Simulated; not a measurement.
Reaction (redistribution): `[NH2][Al]([OH])[SiH3]` + `C=CSC[SiH3]` → `[NH2][Al]([OH])[CH2][SiH3]` + `C=CS[SiH3]`

Calculated with an electronic-structure code (gas phase, PBE0-D4/def2-TZVP geometries, no zero-point term in ΔE). CBS: MP2 limit from def2 TZ/QZ plus the TZ coupled-cluster correction, frozen cores. Functionals use def2-TZVPP. Each species was taken in one conformer, which may not be the lowest.

```tsv
level	ΔE (kJ/mol)
ωB97X-V	-105.2
SCS-MP2/def2-TZVPP	-114.0
CCSD/def2-TZVPP	-109.1
MP2/CBS(def2)	-119.4
```

(1) What does CCSD(T)/CBS give? (Best estimate.)

Largest T1 diagnostic among the species: 0.013.

Answers

(1) The calculation gave: -109.4 kJ/mol. The listed levels differ from it by 4.2, -4.6, 0.3, -10.0 kJ/mol.

From PBE to PBE0 (25 % exact exchange), in def2-TZVPP and without D4, ΔE moves by −7.2 kJ/mol.

CCSD(T)/CBS has its own doubt, a few kJ/mol and more with outer-core shells, so smaller differences from it don't rank the levels.

Wall times of runs on species here: PBE0-D4/def2-TZVP vibrational analysis (3 runs), 2.8 to 3.6 min each. They ran on 2 to 4 threads of Arm Neoverse V1 (where recorded). Some shared hosts; development build.
